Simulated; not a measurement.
Results of a calculation; reference values are marked as such.
Species: Fl12+. Configuration: [Hg] 5f14 6p5 6d3 (not the ground configuration).

Code: a radial shooting solver on a logarithmic mesh with Libxc functionals. Model: scalar-relativistic Kohn-Sham, BLYP, spin-polarised, spherical densities, finite nucleus; open shells are filled with parallel spins first (spin-orbit coupling, left out, can overturn this in heavy ions); Fermi nuclear charge, rms radius 6.1 fm (estimated from 0.836 A^(1/3) + 0.57 fm).

Energy parts (eV):
total: -1338578.07
kinetic: 1801107.14
electron-nucleus: -3573646.44
Hartree: 453031.21
exchange-correlation: -19069.98

Orbitals (lengths in bohr, moments of r in powers of bohr):
orbital  occ.  eigenvalue (eV)      <r^2>
1s up       1        -202039.4  0.0001318
1s down     1        -202039.2  0.0001318
2s up       1        -41662.69   0.001910
2s down     1        -41662.41   0.001910
2p up       3        -30932.80   0.002034
2p down     3        -30932.50   0.002034
3s up       1        -11359.38    0.01249
3s down     1        -11359.21    0.01249
3p up       3        -8504.656    0.01526
3p down     3        -8504.489    0.01526
3d up       5        -6836.399    0.01309
3d down     5        -6836.166    0.01309
4s up       1        -3413.211    0.05573
4s down     1        -3412.914    0.05574
4p up       3        -2490.271    0.07155
4p down     3        -2490.001    0.07155
4d up       5        -1856.115    0.07727
4d down     5        -1855.806    0.07726
4f up       7        -1276.389    0.06948
4f down     7        -1276.092    0.06947
5s up       1        -1043.770     0.2131
5s down     1        -1043.127     0.2131
5p up       3        -734.5123     0.2888
5p down     3        -733.9327     0.2887
5d up       5        -501.3681     0.3674
5d down     5        -500.7239     0.3665
6s up       1        -349.7664     0.8324
6s down     1        -347.3842     0.8250
5f up       7        -288.5435     0.5043
5f down     7        -287.4775     0.4993
6p up       3        -259.2847      1.206
6p down     2        -255.6987      1.200
6d up       3        -187.3549      1.746
6d down     0        -183.4961      1.764

The highest occupied level is 6d up at -187.35 eV. Spin moment in Bohr magnetons: 4. The density falls to 0.001 e/bohr^3 at r = 2.47 bohr. The spin density at the nucleus is -325.3 e/bohr^3 (1s -20.5, 2s -16.8, 3s 17.6, 4s 18.1, 5s 2.4, 6s -326.1). Summed over all electrons, <r^2> = 28.31 bohr^2, which gives a Langevin (diamagnetic) susceptibility term of -22.4 x 10^-6 cm^3/mol.

Timing: the calculation behind this needed 0.34 s of wall time on one thread (processor not recorded).
